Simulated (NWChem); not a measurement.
GaNH₃Cl₃; SMILES of its parts N.[Ga]([Cl])([Cl])[Cl]

```xyz
8

Ga     0.0000     0.0000    -0.0417
Cl     0.1686    -2.1222     0.3455
Cl    -1.9222     0.9150     0.3455
Cl     1.7535     1.2071     0.3455
N      0.0000     0.0000    -2.1117
H      0.7901     0.5440    -2.4637
H     -0.8662     0.4123    -2.4637
H      0.0761    -0.9563    -2.4637
```
Atoms are numbered in this order, from 1.

Program: NWChem. Coordinates come from a PBE0/def2-SVP optimisation. Ions are spin-unrestricted doublets at the neutral geometry; other ion states weren't tried.

Task: Order these by “−ε(HOMO) (eV)”, lowest first: M06-2X/def2-SVP; PBE/def2-SVP; LRC-wPBEh/def2-SVP; B3LYP/def2-SVP.

Result: PBE/def2-SVP (6.88), B3LYP/def2-SVP (7.98), M06-2X/def2-SVP (9.73), LRC-wPBEh/def2-SVP (10.26)
